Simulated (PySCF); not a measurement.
Cost against size for one kind of job: PySCF, PBE0-D3(BJ)/def2-SVP geometry optimisation, gas phase; work: geometry optimisation from a GFN2-xTB start shaken at random. Hardware: an Arm Neoverse V1 with one thread, no GPU (shared host). Other jobs ran on the host; a repeat could differ by tens of per cent or more. Peak memory is the resident size of the whole Python process, interpreter and libraries included.

| species (SMILES) | atoms | electrons | basis functions | SCF cycles | gradient evaluations | wall time | peak memory |
| --- | --- | --- | --- | --- | --- | --- | --- |
| OB(O)P | 8 | 40 | 80 | 109 | 17 | 28 s | 0.34 GiB |
| C[O+](C)[AlH3-] | 13 | 42 | 105 | 75 | 13 | 42 s | 0.42 GiB |
| C[N](C)[Zr]([Cl])([Cl])[Cl] | 13 | 116 | 157 | 151 | 20 | 5.4 min | 0.64 GiB |
| COC1[S][In]([CH3])([CH3])<-[S]=1 | 17 | 122 | 177 | 72 | 10 | 3.8 min | 0.75 GiB |
| [BH2-]1[NH2+][BH2-][NH+]1C1CCC1 | 22 | 62 | 182 | 88 | 14 | ? | ? |

Task: Estimate the withheld figures.

Result: `[BH2-]1[NH2+][BH2-][NH+]1C1CCC1`: 3.9 min, 0.94 GiB.

Task: With all rows, how does the wall time grow with the number of basis functions N?

Result: A straight line through log(time) against log(N) has slope 3.0 between N = 80 and 182, and the rows scatter about it by a factor of about 1.5 (standard error of the fit). This is a fit to these rows, whose iteration counts differ, not the method's formal scaling.

Task: Which species took longest, and how many times the shortest run?

Result: `C[N](C)[Zr]([Cl])([Cl])[Cl]`, at 5.4 min: about 12 times the shortest (28 s).
